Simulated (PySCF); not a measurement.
A survey of ¹⁷O NMR shifts

- PBE0/pcSseg-1 with gauge-including orbitals
- geometry: GFN2-xTB
- program: PySCF 2.14
- gas phase, non-relativistic, single conformer, rapidly exchanging positions averaged

Shieldings were converted by a linear fit to measured shifts: ¹⁷O (scatter 11.6 ppm rms vs liquid water, solution or neat liquid). A few per cent of atoms miss by over 2 rms, more outside the fitted compound classes.

Give the ¹⁷O shifts of `OC[P@@H](=S)c1ccsc1`, `CN(C)P1(=O)C=C1`, `C#CC[P@@](C)(=O)N(C)CC`, `Nc1occc1[SiH2]O`, `C=C[S@@](=O)CCF`.

Results:


```
                                          compound                 environment  δ (ppm)
                               OC[P@@H](=S)c1ccsc1              alcohol oxygen    -22.3
                                   CN(C)P1(=O)C=C1                  P=O oxygen     47.9
                            C#CC[P@@](C)(=O)N(C)CC                  P=O oxygen     73.8
[NH2:1][c:2]1[o:3][cH:4][cH:5][c:6]1[SiH2:7][OH:8]    O3: aromatic ring oxygen    220.8
[NH2:1][c:2]1[o:3][cH:4][cH:5][c:6]1[SiH2:7][OH:8]  O8: oxygen bonded to Si, H    -18.9
                                   C=C[S@@](=O)CCF                  S=O oxygen    -11.6
```

Timing: 5 timed runs behind this (PBE0/pcSseg-1 NMR shielding; inputs of 14 to 24 atoms) took 20 s to 3.1 min of wall time each (median 61 s), on one thread of Arm Neoverse N1 or Arm Neoverse V2 (where recorded). Some hosts were shared with other jobs.
